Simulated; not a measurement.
Tl II, configuration [Kr] 4d10 4f14 5s2 5p5.5 5d10 6s2 6d0.5 (fractional occupations, a model configuration). All-electron calculation, Dirac Kohn-Sham, PBE, spin-unpolarised, spherical densities, finite nucleus; open shells fill j = l - 1/2 first; Fermi nuclear charge, rms radius 5.4759 fm. Program: a radial shooting solver on a logarithmic mesh with Libxc functionals.

Spin-orbit splittings of the eigenvalues, e(l+1/2) - e(l-1/2), with zeta = 2 splitting/(2l+1) and mean radii in bohr:

shell,occ.,splitting (eV),zeta (eV),<r> j=l-1/2,<r> j=l+1/2
2p,6,2065,1377,0.05589,0.06468
3p,6,459.2,306.1,0.1674,0.1835
3d,10,98.07,39.23,0.1595,0.1644
4p,6,111.6,74.42,0.3931,0.4274
4d,10,20.83,8.333,0.4333,0.4444
4f,14,4.603,1.315,0.4642,0.4706
5p,5.5,20.39,13.60,0.9388,1.031
5d,10,2.310,0.9241,1.323,1.372
6p,0,1.723,1.149,2.839,3.184
6d,0.5,0.06784,0.02714,5.970,6.104

Run time: the run behind this took 0.2 s of wall time on one thread (processor not recorded).
